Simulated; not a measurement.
Isolated molecules relaxed with PBE0-D4/def2-TZVP; ΔE leaves out vibrations. CCSD(T)/CBS is the MP2 limit (def2-TZVPP, def2-QZVPP) plus CCSD(T) − MP2 in def2-TZVPP, frozen cores. One conformer a species, not always the lowest.

`F[Si]1(F)CO1` + `C=C(S)OC` → `CO[Si]1(F)CO1` + `C=C(F)S`  (formal exchange of groups at the Si–F bond)

`F[Si]1(F)CO1`:

Z-matrix (Å, degrees):
```
Si
F 1 1.571
C 1 1.775 2 125.0
F 1 1.571 2 105.9 3 158.0
O 1 1.614 2 119.3 3 -64.1
H 3 1.087 1 122.7 2 160.7
H 3 1.087 1 122.7 2 -6.8
```

`C=C(S)OC`:

Z-matrix (Å, degrees):
```
C
O 1 1.412
H 1 1.088 2 106.2
H 1 1.095 2 111.0 3 -119.3
H 1 1.094 2 111.0 3 119.0
C 2 1.346 1 116.5 3 176.6
S 6 1.759 2 111.9 1 -179.4
C 6 1.334 2 126.9 1 3.5
H 7 1.343 6 95.4 2 33.7
H 8 1.080 6 119.6 2 -176.8
H 8 1.081 6 122.3 2 4.3
```

`CO[Si]1(F)CO1`:

Z-matrix (Å, degrees):
```
C
O 1 1.415
H 1 1.092 2 109.3
H 1 1.091 2 108.5 3 118.7
H 1 1.092 2 111.8 3 -121.0
Si 2 1.604 1 129.5 3 110.6
C 6 1.781 2 126.2 1 -147.9
F 6 1.585 2 108.4 1 10.0
O 6 1.620 2 119.1 1 148.3
H 7 1.087 6 122.8 2 -5.7
H 7 1.087 6 123.1 2 161.9
```

`C=C(F)S`:

Z-matrix (Å, degrees):
```
C
C 1 1.322
H 1 1.079 2 121.2
H 1 1.082 2 119.5 3 180.0
F 2 1.337 1 120.8 3 180.0
S 2 1.753 1 130.2 3 -0.0
H 6 1.341 2 95.0 1 0.0
```

```tsv
species	CCSD/CBS(def2) energy (Eh)
`F[Si]1(F)CO1`	-603.17407
`C=C(S)OC`	-590.63100
`CO[Si]1(F)CO1`	-618.37619
`C=C(F)S`	-575.40343
```

(1) Work out ΔE.

Largest T1 diagnostic among the species: 0.013.

Results:

(1) ΔE = (-618.37619) + (-575.40343) − (-603.17407) − (-590.63100) = 0.02545 Eh = +66.8 kJ/mol. CCSD(T)/CBS gives +69.1 kJ/mol.

In def2-TZVPP, CCSD(T) changes the Hartree–Fock value by +12.2 kJ/mol (the triples alone add +2.3 kJ/mol) and MP2 changes it by +19.9 kJ/mol.

Wall times of runs on species here (7 to 11 atoms): PBE0-D4/def2-TZVPP single point (4 runs), 2.1 to 3.7 s each on 2 to 4 threads; MP2/def2-QZVPP single point (4 runs), 11 to 29 s each on 2 to 4 threads; PBE0-D4/def2-TZVP relaxation (4 runs), 20 s to 1.9 min each on 2 to 4 threads; PBE0-D4/def2-TZVP vibrational analysis (2 runs), 63 to 66 s each on 2 threads; CCSD(T)/def2-TZVPP single point (4 runs), 36 s to 5.6 min each on 2 to 4 threads. They ran on Arm Neoverse V1 or Arm Neoverse V2. The hosts were shared, and the program was a development build.
